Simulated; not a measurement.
The gradient vanishes at this geometry of [stibine]+.

```xyz
4

Sb    -0.0016    -0.0067     0.4133
H     -1.0237    -1.2155    -0.1613
H     -0.5422     1.4980    -0.1155
H      1.5673    -0.2758    -0.1365
```
Charge +1, spin multiplicity 2.

### Question
Is this stationary point a minimum or a saddle point for B3LYP (VWN5)/def2-TZVP with def2 ECPs, unrestricted as run? Give the evidence from the Hessian.

### Answer
Minimum. Modes (cm⁻¹): 670, 749, 749, 1997, 2060, 2060. No other multiplicity that converged ends lower. At this point <S²> = 0.75. Spin–orbit coupling is left out, which matters for heavy atoms.
